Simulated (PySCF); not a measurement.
Intended: C2F4, triplet, at a GFN2-xTB geometry (a higher spin typed on purpose: for a closed-shell molecule this is an excited state), CASSCF(10,8)/6-31G (PySCF).

Here is a job for PySCF.
```python
from pyscf import gto, scf, mcscf
import numpy

mol = gto.M(
    atom='''
F    -1.36521009    0.77125411    0.73541072
C    -0.70184072   -0.21920430    0.12186641
F    -1.48536150   -0.79116183   -0.78735762
C     0.72105290   -0.16067788   -0.09873033
F     1.28524695    0.80985589   -0.83170555
F     1.55251652   -0.53669338    0.86822839
''',
    basis='6-31g',
    spin=2,
    verbose=3,
)

mf = scf.ROHF(mol)
mf.kernel()
mc = mcscf.CASSCF(mf, 10, 8)
mc.fix_spin_(ss=2.0)
mc.kernel()
occ = numpy.linalg.eigvalsh(mc.fcisolver.make_rdm1(mc.ci, mc.ncas, mc.nelecas))[::-1]
ss = mc.fcisolver.spin_square(mc.ci, mc.ncas, mc.nelecas)[0]
print('natural occupations', occ.round(4), ' <S^2>', round(ss, 4))
```

Output, abridged:

```
converged SCF energy = -473.208393592212
CASSCF energy = -473.291201711073
CASCI E = -473.291201711073  E(CI) = -17.5987571423234  S^2 = 2.0000000
natural occupations [1.9813 1.9736 1.972  0.9972 0.9969 0.0283 0.0271 0.0169 0.0035 0.0032]  <S^2> 2.0
```

Diagnose this run.

The numbers of orbitals and electrons are swapped; PySCF takes orbitals first. The run ends without an error, but with the wrong result: -473.29120 Eh against -473.27198 Eh for the correct input (-12.06 kcal/mol). Mend: CASSCF(mf, 8, 10).
```diff
 mf.kernel()
-mc = mcscf.CASSCF(mf, 10, 8)
+mc = mcscf.CASSCF(mf, 8, 10)
 mc.fix_spin_(ss=2.0)
```
